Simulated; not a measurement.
CH5NOZn, SMILES `[NH2][Zn][CH2]O`. Total charge 0; spin multiplicity 1.

```xyz
9

N    -0.2805   -2.1077    1.2963
Zn    0.0288   -0.6066    0.3142
C     0.4808    0.9456   -0.7722
O    -0.6002    1.8727   -0.6964
H    -1.0134   -2.7376    1.0033
H    -0.3143   -2.0315    2.3027
H     1.4162    1.3930   -0.4080
H     0.6646    0.6312   -1.8092
H    -0.3821    2.6408   -1.2307
```

Question: What are the harmonic wavenumbers in cm⁻¹ at PBE0-D4/def2-TZVP (finite differences of forces, unscaled)? (Best estimate.)

Answer: Computed: 53, 105, 139, 258, 302, 358, 528, 665, 683, 746, 1045, 1173, 1231, 1341, 1485, 1560, 2987, 3023, 3570, 3661, 3836.

Question: Is this a minimum?

Answer: Yes, all 21 modes are real.

Question: Give the ideal-gas thermochemistry at 298.15 K and 1 bar (rigid rotor, harmonic oscillator; point group Cs, symmetry number 1).

Answer: Zero-point energy 172.0 kJ/mol; H(298) − E = 192.6 kJ/mol; entropy 343.8 J/(mol·K), of which translation 167.8, rotation 105.6, vibration 70.4; G(298) − E = 90.1 kJ/mol. Modes under 100 cm⁻¹ are hindered rotations or soft bends, so the harmonic entropy is rough.

Question: And at 400, 500, 600, 800 and 1000 K?

Answer: 
```json
{"T (K)": "400", "H − E (kJ/mol)": "203.4", "S (J/mol/K)": "374.8", "G − E (kJ/mol)": "53.5"}
{"T (K)": "500", "H − E (kJ/mol)": "215.2", "S (J/mol/K)": "401.2", "G − E (kJ/mol)": "14.6"}
{"T (K)": "600", "H − E (kJ/mol)": "228.1", "S (J/mol/K)": "424.7", "G − E (kJ/mol)": "-26.7"}
{"T (K)": "800", "H − E (kJ/mol)": "256.3", "S (J/mol/K)": "465.2", "G − E (kJ/mol)": "-115.8"}
{"T (K)": "1000", "H − E (kJ/mol)": "287.0", "S (J/mol/K)": "499.4", "G − E (kJ/mol)": "-212.3"}
```

Question: Rotational constants (cm⁻¹)?

Answer: 0.9177, 0.07721, 0.07301.

Wall-clock times of runs on this molecule (9 atoms): PBE0-D4/def2-TZVP vibrational analysis, 83 s; PBE0-D4/def2-TZVP relaxation, 88 s. They ran on 4 threads of Arm Neoverse V2. The hosts were shared, so the times are rough. The program was a development build.
